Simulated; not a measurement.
Species: Fr. Configuration: [Rn] 7s1. Calculated with a radial shooting solver on a logarithmic mesh with Libxc functionals: Dirac Kohn-Sham, Slater X-alpha with alpha = 0.582, spin-unpolarised, spherical densities, point nucleus.

Normalised radial functions P(r) = r R(r) (large component), r in bohr:

| r | 6p3/2 |
|---|---|
| 0.003581 | 0.0078 |
| 0.004236 | 0.0105 |
| 0.004971 | 0.0137 |
| 0.00588 | 0.0181 |
| 0.006956 | 0.0237 |
| 0.008228 | 0.0307 |
| 0.009656 | 0.0390 |
| 0.01142 | 0.0494 |
| 0.01351 | 0.0615 |
| 0.01598 | 0.0752 |
| 0.01876 | 0.0890 |
| 0.02219 | 0.1031 |
| 0.02625 | 0.1149 |
| 0.03105 | 0.1217 |
| 0.03644 | 0.1203 |
| 0.0431 | 0.1071 |
| 0.05099 | 0.0787 |
| 0.05983 | 0.0366 |
| 0.07078 | -0.0208 |
| 0.08372 | -0.0841 |
| 0.09904 | -0.1393 |
| 0.1162 | -0.1678 |
| 0.1375 | -0.1560 |
| 0.1626 | -0.0929 |
| 0.1924 | 0.0132 |
| 0.2258 | 0.1278 |
| 0.2671 | 0.2191 |
| 0.3159 | 0.2369 |
| 0.3708 | 0.1639 |
| 0.4386 | 0.0061 |
| 0.5188 | -0.1832 |
| 0.6137 | -0.3295 |
| 0.7202 | -0.3676 |
| 0.852 | -0.2717 |
| 1.008 | -0.0556 |
| 1.192 | 0.2206 |
| 1.399 | 0.4705 |
| 1.655 | 0.6586 |
| 1.958 | 0.7385 |
| 2.316 | 0.7120 |
| 2.718 | 0.6131 |
| 3.215 | 0.4698 |
| 3.803 | 0.3227 |
| 4.463 | 0.2033 |
| 5.279 | 0.1114 |
| 6.245 | 0.0534 |
| 7.387 | 0.0219 |
| 8.669 | 0.0079 |
| 10.26 | 0.0022 |
| 12.13 | 0.0005 |
| 14.35 | 0.0001 |
| 16.84 | 0.0000 |
| 19.92 | 0.0000 |

6p3/2: eigenvalue -9.183 eV, 4 radial nodes at r = 0.0668, 0.189, 0.441, 1.04 bohr, <r> = 2.41 bohr, 90 % of the charge inside 3.58 bohr.

Run time: the calculation behind this took 0.19 s of wall time on one thread (processor not recorded).
